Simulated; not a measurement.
The numbers below are computed, except where a source is named.
Lr I, 103 electrons, occupied as [Rn] 5f14 7s1 7p2 (not the ground configuration).

Level of theory: scalar-relativistic Kohn-Sham, PBE, spin-unpolarised, spherical densities, point nucleus (a radial shooting solver on a logarithmic mesh with Libxc functionals).

Energy parts (hartree):
part                       energy
total                 -37549.0359
kinetic                47051.2254
electron-nucleus      -97722.5701
Hartree                13704.9308
exchange-correlation    -582.6219

Orbitals (lengths in bohr, moments of r in powers of bohr; <r^-3> diverges for s and p1/2; r(max) is where P^2 peaks):
| orbital | occ. | eigenvalue (hartree) | r(max) | <r^4> | <r^-3> | <1/r> |
|---|---|---|---|---|---|---|
| 1s | 2 | -5672.458 | 0.006451 | 1.031e-07 | - | 154.8 |
| 2s | 2 | -1109.992 | 0.04001 | 0.00001329 | - | 36.47 |
| 2p | 6 | -875.7790 | 0.03566 | 0.00001404 | 78270 | 27.99 |
| 3s | 2 | -290.0159 | 0.1145 | 0.0004691 | - | 13.22 |
| 3p | 6 | -226.7162 | 0.1206 | 0.0006260 | 19870 | 10.90 |
| 3d | 10 | -181.9499 | 0.09921 | 0.0004932 | 1955 | 9.951 |
| 4s | 2 | -78.65883 | 0.2538 | 0.008988 | - | 5.788 |
| 4p | 6 | -58.13009 | 0.2777 | 0.01350 | 5542 | 4.888 |
| 4d | 10 | -41.06588 | 0.2801 | 0.01650 | 507.6 | 4.401 |
| 4f | 14 | -24.14644 | 0.2385 | 0.01620 | 117.9 | 4.059 |
| 5s | 2 | -18.52729 | 0.5133 | 0.1419 | - | 2.694 |
| 5p | 6 | -11.89788 | 0.5789 | 0.2482 | 1466 | 2.259 |
| 5d | 10 | -5.97090 | 0.6430 | 0.4694 | 113.7 | 1.903 |
| 6s | 2 | -2.77785 | 1.069 | 3.365 | - | 1.141 |
| 6p | 6 | -1.25665 | 1.315 | 9.725 | 219.2 | 0.8628 |
| 5f | 14 | -0.59528 | 0.7626 | 2.997 | 14.74 | 1.348 |
| 7s | 1 | -0.27953 | 2.773 | 220.5 | - | 0.3857 |
| 7p | 2 | -0.09451 | 4.125 | 1176 | 14.53 | 0.2524 |

The highest occupied level is 7p at -2.572 eV. Summed over all electrons, <r^2> = 113.2 bohr^2, which gives a Langevin (diamagnetic) susceptibility term of -89.7 x 10^-6 cm^3/mol.

The run behind this took 0.16 s on one thread (processor not recorded).
